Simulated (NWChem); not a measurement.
System: InH₅S; SMILES of its parts S.[InH3]

Here is an NWChem input.

```
start job
memory heap 200 mb stack 900 mb global 1100 mb
geometry units angstroms noautoz
  In     0.000118    -0.816871    -0.007337
  H      1.508501    -0.969485     0.839205
  H     -1.502452    -0.969955     0.849380
  H     -0.005740    -0.895348    -1.747081
  S     -0.000077     2.063715     0.073784
  H      0.974584     2.233279    -0.846269
  H     -0.981078     2.232948    -0.839568
end
basis spherical
  * library def2-svp
end
ecp
  In library def2-ecp
end
dft
  xc xpbe96 cpbe96
  iterations 150
end
tddft
  cis
  nroots 6
  notriplet
end
task tddft energy
```

Coordinates come from a PBE0/def2-SVP optimisation. def2 effective core potentials on In; no spin-orbit coupling.

Vertical excitations in the gas phase.

Q: Give the results of this calculation. (PBE/def2-SVP with def2 effective core potentials on In, TDA.) Quantities: lowest excitation, singlet (eV); orbital gap (eV).

A: 
- lowest excitation, singlet (eV): 5.22
- orbital gap (eV): 5.09
